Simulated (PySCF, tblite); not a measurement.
C3H9GaGe.
SMILES with atom numbers: `[GaH2:1][CH2:2]/[CH:3]=[CH:4]/[GeH3:5]` (hydrogens: H6, H7 on Ga1; H8, H9 on C2; H10 on C3; H11 on C4; H12, H13, H14 on Ge5)

Jobs on this species (14 atoms, 90 electrons) with PySCF (density fitting) and tblite. Hardware of each: one thread of an Arm Neoverse V2, no GPU (shared host). Times come from a shared host and carry two figures at best.

| level and settings | work | basis functions | SCF cycles | wall time |
| --- | --- | --- | --- | --- |
| PBE0/def2-SVPD | 8 singlets by full TDDFT, 3 Tamm–Dancoff triplets, polarisability | 208 | ? | ? |
| GFN2-xTB | L-BFGS relaxation | – | – | – |
| PBE0/pcSseg-1 | shieldings, charges and field gradients | 178 | 12 | 28 s |

Q: Fill in the missing figures.

A: 
- PBE0/def2-SVPD; 8 singlets by full TDDFT, 3 Tamm–Dancoff triplets, polarisability: 40 s, 11 SCF cycles
